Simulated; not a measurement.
Reactions of `[CH3][Al]([Cl])[Br]`.

Program: an electronic-structure code. Geometries: PBE0-D4/def2-TZVP. ΔE: electronic, gas phase. CBS: MP2 limit from def2 TZ/QZ plus the TZ coupled-cluster correction, frozen cores. This one scheme is used for every species. Functionals use def2-TZVPP. No spin–orbit coupling; open shells (•) take unrestricted orbitals. For Br, Ga outer-core shells are correlated without core-valence functions, which leaves a few kJ/mol of doubt a bond. Scalar relativity is left out up to krypton. One conformer a species, not always the lowest.

```json
{"reaction": "`[CH3][Al]([Cl])[Br]` + `CC[Si]N` → `C[CH2][Al]([Cl])[Br]` + `C[Si]N`", "CCSD(T)/CBS(def2) (kJ/mol)": "5"}
{"reaction": "`[CH3][Al]([Cl])[Br]` → `[Cl][Al][Br]`• + `[CH3]`•", "CCSD(T)/CBS(def2) (kJ/mol)": "?"}
{"reaction": "`[CH3][Al]([Cl])[Br]` + HBr → `[CH3][Al]([Br])[Br]` + HCl", "CCSD(T)/CBS(def2) (kJ/mol)": "-1"}
{"reaction": "`[CH3][Al]([Cl])[Br]` + CH₃SH → `C[S][Al]([CH3])[Cl]` + HBr", "CCSD(T)/CBS(def2) (kJ/mol)": "53"}
{"reaction": "`[CH3][Al]([Cl])[Br]` + `CC(C)BCl` → `C[CH](C)[Al]([CH3])[Br]` + `ClBCl`", "CCSD(T)/CBS(def2) (kJ/mol)": "100"}
{"reaction": "`[CH3][Al]([Cl])[Br]` + `O[SiH3]` → `[SiH3][O][Al]([Cl])[Br]` + CH₄", "CCSD(T)/CBS(def2) (kJ/mol)": "-154"}
{"reaction": "`[CH3][Al]([Cl])[Br]` + NH₃ → `[CH3][Al]([NH2])[Cl]` + HBr", "CCSD(T)/CBS(def2) (kJ/mol)": "?"}
{"reaction": "`[CH3][Al]([Cl])[Br]` + HBr → `[Cl][Al]([Br])[Br]` + CH₄", "CCSD(T)/CBS(def2) (kJ/mol)": "-153"}
{"reaction": "`[CH3][Al]([Cl])[Br]` + H–F → `[F][Al]([Cl])[Br]` + CH₄", "CCSD(T)/CBS(def2) (kJ/mol)": "?"}
{"reaction": "`[CH3][Al]([Cl])[Br]` + `[GaH2][CH]1CO1` → `[CH3][Al]([GaH2])[Br]` + `ClC1CO1`", "CCSD(T)/CBS(def2) (kJ/mol)": "178"}
```

Fill in the missing values. (Estimate.)

Computed: `[CH3][Al]([Cl])[Br]` → `[Cl][Al][Br]`• + `[CH3]`•: +363.6 kJ/mol; `[CH3][Al]([Cl])[Br]` + NH₃ → `[CH3][Al]([NH2])[Cl]` + HBr: +70.8 kJ/mol; `[CH3][Al]([Cl])[Br]` + H–F → `[F][Al]([Cl])[Br]` + CH₄: -169.7 kJ/mol.

Largest T1 diagnostic: 0.013, for `C[Si]N`.

Wall-clock times of runs on species here (2 to 16 atoms): PBE0-D4/def2-TZVPP single point (25 runs), 0.15 to 8 s each on 2 to 4 threads, plus one NVIDIA H100 GPU for one of the runs; PBE0-D4/def2-TZVP vibrational analysis (25 runs), 1.2 s to 5.9 min each on 2 to 4 threads, plus one NVIDIA H100 GPU for 2 of the runs. They ran on various AMD EPYC, Arm Neoverse and Intel Xeon processors (where recorded). Some hosts and some GPUs were shared, so the times are rough. The program was a development build.
